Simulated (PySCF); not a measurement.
## The 6-electron isoelectronic series, spin-free X2C

All values are computed (PySCF 2.14, energy differences of UHF-based or UKS calculations, no spin-orbit coupling). Each ion has its own even-tempered basis scaled to its charge (17s13p5d5f4g for the first); frozen: nothing. Ionisation energies in eV, correlation energies of the ion in mhartree.

```csv
ion,configuration,UHF,LDA,PBE,PBE0,r2SCAN,MP2 (all electrons),E_corr MP2,"NIST (with spin-orbit, Breit and QED)"
Rf⁹⁸⁺,[He] 2s2 2p2 (3P),37298.5,37284.6,37295.5,37296.5,37305.8,37299.2,-314.5,42700 ± 500 (t)
Db⁹⁹⁺,[He] 2s2 2p2 (3P),38120.3,38106.3,38117.4,38118.4,38127.9,38121.1,-318.8,43800 ± 500 (t)
Sg¹⁰⁰⁺,[He] 2s2 2p2 (3P),38954.2,38940.0,38951.3,38952.3,38961.9,38955.0,-323.4,44900 ± 500 (t)
Bh¹⁰¹⁺,[He] 2s2 2p2 (3P),39799.5,39785.1,39796.7,39797.6,39807.4,39800.3,-328.2,46100 ± 500 (t)
Mt¹⁰³⁺,[He] 2s2 2p2 (3P),41526.2,41511.5,41523.4,41524.4,41534.5,41527.0,-338.8,48500 ± 500 (t)
```

**Question.** Interpolate the row of Hs¹⁰²⁺.

**Answer.** configuration [He] 2s2 2p2 (3P); UHF 40656.8; LDA 40642.3; PBE 40654.0; PBE0 40655.0; r2SCAN 40664.9; MP2 (all electrons) 40657.7; E_corr MP2 -333.4; NIST (with spin-orbit, Breit and QED) 47300 ± 500 (t).

Each ion has its own basis, which adds noise of up to about 0.1 % along the series.

NIST values marked (s) are semi-empirical, (t) theoretical. Open shells are high-spin determinants of the terms that Hund's rules give.

Spin-orbit coupling of the open shells is absent from the calculated values and included in NIST's; it grows fast with Z.

At high Z the X2C-1e correlation energies are inflated by the missing two-electron picture change in the 1s pairs.
